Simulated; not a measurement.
Species: C9H9B, SMILES `CB1C=Cc2ccccc21` with one electron removed (charge 1, multiplicity 2).

Q: Give a relaxed geometry from PBE0-D3(BJ)/def2-SVP.

A: the end point of this relaxation (outside a Z-matrix the atoms follow the SMILES, hydrogens last).
Z-matrix (Å, degrees):
```
C
C 1 1.3803
H 2 1.0926 1 121.21
C 2 1.4080 3 119.88 1 179.98
H 4 1.0934 2 119.58 3 0.07
C 4 1.4150 5 118.71 2 179.97
C 6 1.3853 4 120.73 5 -179.98
H 7 1.0924 6 121.18 4 179.96
H 6 1.0924 7 120.14 8 -0.01
C 7 1.4081 8 121.11 6 179.98
C 10 1.4322 7 127.61 8 -0.05
C 11 1.3894 10 112.00 7 -179.99
H 12 1.0935 11 121.68 10 179.99
H 11 1.0948 12 125.30 13 0.00
B 1 1.5826 2 133.60 3 0.08
C 15 1.5365 1 130.34 2 -2.15
H 16 1.0979 15 115.43 1 13.49
H 16 1.1024 17 109.81 15 -128.08
H 16 1.1099 17 107.42 18 -113.03
```
